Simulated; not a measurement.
Reaction: GeH4S (SMILES [SH][GeH3]) → GeH3S (SMILES [S][GeH3], doublet) + H (doublet) (the H-S bond breaks)
Each species at its own B3LYP-D3(BJ)/def2-TZVP minimum.

Quantity: bond dissociation energy (electronic), in kcal/mol. Open shells are spin-unrestricted; no spin-orbit coupling. Cores are frozen in correlated methods (noble-gas shells, and filled d and f shells in the p block). No relativity. CBS(X,Y): correlation extrapolated as X^-3, Hartree-Fock from the larger set. A bracket is a step between two methods taken in the basis named. Double hybrids freeze cores in their MP2 part. Where a partner has so few electrons that a lower coupled-cluster level is exact, that level stands in.

CCSD(T)/CBS(def2-TZVPP,def2-QZVPP) + [CCSDT(Q) - CCSD(T)]/def2-TZVPP gives 94.6 kcal/mol.

Question: How far off this value is PBE/def2-TZVPD, in which direction, and how far these levels: B3LYP/def2-TZVPD, PBE0/def2-TZVPD, wB97M-V/def2-TZVPD, B2PLYP/def2-TZVPD, CCSD(T)/CBS(def2-TZVPP,def2-QZVPP)?

Answer: PBE gives 91.0 kcal/mol, 3.6 kcal/mol below it. Differences of the others: B3LYP/def2-TZVPD -3.4; PBE0/def2-TZVPD -3.8; wB97M-V/def2-TZVPD -0.7; B2PLYP/def2-TZVPD -3.5; CCSD(T)/CBS(def2-TZVPP,def2-QZVPP) 0.1 kcal/mol.
